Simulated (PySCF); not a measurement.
Precursor series Zn CH3-N(CH3)2. Isolated molecules, 0 K electronic values unless said otherwise. One relaxed conformer stands for each flexible species; it need not be the lowest.

These are TPSSh-D3(BJ)/def2-TZVP // BP86-D3(BJ)/def2-SVP in PySCF values and carry that method's errors. 

```
species                                              HOMO (eV)  HOMO–LUMO gap (eV)
---------------------------------------------------  ---------  ------------------
0 of 2 CH3 replaced by N(CH3)2 ([Zn(CH3)2])              -6.51                6.42
1 of 2 CH3 replaced by N(CH3)2 ([Zn(CH3)(N(CH3)2)])      -4.88                4.60
2 of 2 CH3 replaced by N(CH3)2                           -5.05                4.47
```
